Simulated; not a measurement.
Species: Ge. Configuration: [Ar] 3d10 4s2 4p2. Calculated with a radial shooting solver on a logarithmic mesh with Libxc functionals: Dirac Kohn-Sham, Wu-Cohen GGA, spin-unpolarised, spherical densities, finite nucleus; open shells are shared between the two j in proportion to 2j + 1; Fermi nuclear charge, rms radius 4.0742 fm.

Spin-orbit splittings of the eigenvalues, e(l+1/2) - e(l-1/2), with zeta = 2 splitting/(2l+1) and mean radii in bohr:

shell  occ.  splitting (eV)  zeta (eV)  <r> j=l-1/2  <r> j=l+1/2
2p        6           31.88      21.25       0.1813       0.1849
3p        6           4.284      2.856       0.6399       0.6507
3d       10          0.5855     0.2342       0.7337       0.7391
4p        2          0.1913     0.1275        2.833        2.891

The calculation behind this took 0.12 s of wall time on one thread (processor not recorded).
